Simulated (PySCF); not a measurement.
Isomers of [C6H14OP]+.

All values: PBE0/pcSseg-1 (PySCF) at GFN2-xTB geometries, gas phase, one conformer each.

**Question.** Rank by HOMO energy, highest first.
A. `[CH3:1][CH2:2][PH+:3]1[CH2:4][CH2:5][O:6][CH2:7][CH2:8]1` (charge +1) with C1–C2–P3–C4 156°, C2–P3–C4–C5 77°, P3–C4–C5–O6 -4°, C4–C5–O6–C7 79°, C5–O6–C7–C8 -77°
B. `[CH3:1][CH2:2][CH2:3][PH2+:4][CH2:5][C:6]([CH3:7])=[O:8]` (charge +1) with C1–C2–C3–P4 57°, C2–C3–P4–C5 150°, C3–P4–C5–C6 70°, P4–C5–C6–C7 -178°
C. `[CH3:1][O:2][C@@H:3]1[CH2:4][P@H+:5]([CH3:6])[C@H:7]1[CH3:8]` (charge +1) with C1–O2–C3–C4 -89°, O2–C3–C4–P5 -89°, C3–C4–P5–C6 96°, C4–P5–C7–C8 -98°, O2–C3–C7–P5 93°
D. `[CH3:1][CH2:2][P@@H+:3]([CH3:4])[CH2:5][C:6]([CH3:7])=[O:8]` (charge +1) with C1–C2–P3–C4 59°, C2–P3–C5–C6 168°, P3–C5–C6–C7 180°
E. `[CH3:1][O:2][CH2:3][P@H+:4]([CH3:5])[CH:6]1[CH2:7][CH2:8]1` (charge +1) with C1–O2–C3–P4 -179°, O2–C3–P4–C5 -58°, C3–P4–C6–C7 -84°
F. `[CH3:1][O:2][C@@H:3]1[CH2:4][CH2:5][PH2+:6][C@H:7]1[CH3:8]` (charge +1) with C1–O2–C3–C4 -80°, O2–C3–C4–C5 -52°, C3–C4–C5–P6 -17°, C4–C5–P6–C7 -16°, C5–P6–C7–C8 -81°

**Answer.** C (-11.64 eV), E (-11.95 eV), D (-12.11 eV), F (-12.25 eV), A (-12.40 eV), B (-12.53 eV).

**Question.** Rank by HOMO–LUMO gap, highest first.
A. `[CH3:1][CH2:2][PH+:3]1[CH2:4][CH2:5][O:6][CH2:7][CH2:8]1` (charge +1) with C1–C2–P3–C4 156°, C2–P3–C4–C5 77°, P3–C4–C5–O6 -4°, C4–C5–O6–C7 79°, C5–O6–C7–C8 -77°
B. `[CH3:1][O:2][C@@H:3]1[CH2:4][P@H+:5]([CH3:6])[C@H:7]1[CH3:8]` (charge +1) with C1–O2–C3–C4 -89°, O2–C3–C4–P5 -89°, C3–C4–P5–C6 96°, C4–P5–C7–C8 -98°, O2–C3–C7–P5 93°
C. `[CH3:1][O:2][C@@H:3]1[CH2:4][CH2:5][PH2+:6][C@H:7]1[CH3:8]` (charge +1) with C1–O2–C3–C4 -80°, O2–C3–C4–C5 -52°, C3–C4–C5–P6 -17°, C4–C5–P6–C7 -16°, C5–P6–C7–C8 -81°
D. `[CH3:1][O:2][CH2:3][P@H+:4]([CH3:5])[CH:6]1[CH2:7][CH2:8]1` (charge +1) with C1–O2–C3–P4 -179°, O2–C3–P4–C5 -58°, C3–P4–C6–C7 -84°
E. `[CH3:1][CH2:2][CH2:3][PH2+:4][CH2:5][C:6]([CH3:7])=[O:8]` (charge +1) with C1–C2–C3–P4 57°, C2–C3–P4–C5 150°, C3–P4–C5–C6 70°, P4–C5–C6–C7 -178°

**Answer.** A (8.79 eV), D (8.27 eV), C (7.96 eV), E (7.21 eV), B (6.93 eV).

**Question.** Rank by the highest IAO charge on any atom, lowest value first.
A. `[CH3:1][CH2:2][PH+:3]1[CH2:4][CH2:5][O:6][CH2:7][CH2:8]1` (charge +1) with C1–C2–P3–C4 156°, C2–P3–C4–C5 77°, P3–C4–C5–O6 -4°, C4–C5–O6–C7 79°, C5–O6–C7–C8 -77°
B. `[CH3:1][CH2:2][P@@H+:3]([CH3:4])[CH2:5][C:6]([CH3:7])=[O:8]` (charge +1) with C1–C2–P3–C4 59°, C2–P3–C5–C6 168°, P3–C5–C6–C7 180°
C. `[CH3:1][CH2:2][CH2:3][PH2+:4][CH2:5][C:6]([CH3:7])=[O:8]` (charge +1) with C1–C2–C3–P4 57°, C2–C3–P4–C5 150°, C3–P4–C5–C6 70°, P4–C5–C6–C7 -178°
D. `[CH3:1][O:2][C@@H:3]1[CH2:4][CH2:5][PH2+:6][C@H:7]1[CH3:8]` (charge +1) with C1–O2–C3–C4 -80°, O2–C3–C4–C5 -52°, C3–C4–C5–P6 -17°, C4–C5–P6–C7 -16°, C5–P6–C7–C8 -81°
E. `[CH3:1][O:2][CH2:3][P@H+:4]([CH3:5])[CH:6]1[CH2:7][CH2:8]1` (charge +1) with C1–O2–C3–P4 -179°, O2–C3–P4–C5 -58°, C3–P4–C6–C7 -84°
F. `[CH3:1][O:2][C@@H:3]1[CH2:4][P@H+:5]([CH3:6])[C@H:7]1[CH3:8]` (charge +1) with C1–O2–C3–C4 -89°, O2–C3–C4–P5 -89°, C3–C4–P5–C6 96°, C4–P5–C7–C8 -98°, O2–C3–C7–P5 93°

**Answer.** D (+0.905 e), C (+0.927 e), F (+1.025 e), A (+1.057 e), B (+1.080 e), E (+1.096 e).

All values together:

```tsv
SMILES	HOMO (eV)	LUMO (eV)	lowest IAO charge (e)	highest IAO charge (e)	lowest Hirshfeld charge (e)	highest Hirshfeld charge (e)
COC[P@H+](C)C1CC1	-11.95	-3.68	-0.639 (C)	+1.096 (P)	-0.122 (O)	+0.471 (P)
CO[C@@H]1C[P@H+](C)[C@H]1C	-11.64	-4.71	-0.634 (C)	+1.025 (P)	-0.123 (O)	+0.475 (P)
CO[C@@H]1CC[PH2+][C@H]1C	-12.25	-4.29	-0.462 (C)	+0.905 (P)	-0.099 (C)	+0.434 (P)
CCC[PH2+]CC(C)=O	-12.53	-5.32	-0.514 (C)	+0.927 (P)	-0.163 (O)	+0.437 (P)
CC[PH+]1CCOCC1	-12.40	-3.61	-0.487 (C)	+1.057 (P)	-0.109 (O)	+0.454 (P)
CC[P@@H+](C)CC(C)=O	-12.11	-4.98	-0.635 (C)	+1.080 (P)	-0.176 (O)	+0.462 (P)
```

Conformers: `[CH3:1][O:2][CH2:3][P@H+:4]([CH3:5])[CH:6]1[CH2:7][CH2:8]1` (charge +1) with C1–O2–C3–P4 -179°, O2–C3–P4–C5 -58°, C3–P4–C6–C7 -84°; `[CH3:1][O:2][C@@H:3]1[CH2:4][P@H+:5]([CH3:6])[C@H:7]1[CH3:8]` (charge +1) with C1–O2–C3–C4 -89°, O2–C3–C4–P5 -89°, C3–C4–P5–C6 96°, C4–P5–C7–C8 -98°, O2–C3–C7–P5 93°; `[CH3:1][O:2][C@@H:3]1[CH2:4][CH2:5][PH2+:6][C@H:7]1[CH3:8]` (charge +1) with C1–O2–C3–C4 -80°, O2–C3–C4–C5 -52°, C3–C4–C5–P6 -17°, C4–C5–P6–C7 -16°, C5–P6–C7–C8 -81°; `[CH3:1][CH2:2][CH2:3][PH2+:4][CH2:5][C:6]([CH3:7])=[O:8]` (charge +1) with C1–C2–C3–P4 57°, C2–C3–P4–C5 150°, C3–P4–C5–C6 70°, P4–C5–C6–C7 -178°; `[CH3:1][CH2:2][PH+:3]1[CH2:4][CH2:5][O:6][CH2:7][CH2:8]1` (charge +1) with C1–C2–P3–C4 156°, C2–P3–C4–C5 77°, P3–C4–C5–O6 -4°, C4–C5–O6–C7 79°, C5–O6–C7–C8 -77°; `[CH3:1][CH2:2][P@@H+:3]([CH3:4])[CH2:5][C:6]([CH3:7])=[O:8]` (charge +1) with C1–C2–P3–C4 59°, C2–P3–C5–C6 168°, P3–C5–C6–C7 180°.

Timing: 6 timed runs behind this (PBE0/pcSseg-1 NMR shielding; inputs of 22 atoms) needed 42 s to 2.4 min of wall time each (median 2.1 min), on one thread of Arm Neoverse V1 (where recorded). Some hosts were shared with other jobs.
